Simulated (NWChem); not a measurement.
```tsv
	SMILES	formula	geometry optimised at
A	FC(F)[C@@H]1C=CO1	C4H4F2O	PBE0/def2-SVP
B	F[C@@H]1C=C[SiH2]1	C3H5FSi	B3LYP/6-31G* (spherical d)
C	FC[SiH2][SiH3]	CH7FSi2	PBE0/def2-SVP
D	O=CC[SiH2]O	C2H6O2Si	B3LYP/6-31G* (spherical d)
```

### Question
Rank by dipole moment, lowest first, as NWChem gives it at TPSSh/def2-SVP. Flexible species stand in one conformer each, which need not be the lowest.

### Answer
C (1.44 D), B (1.74 D), A (2.14 D), D (2.44 D)
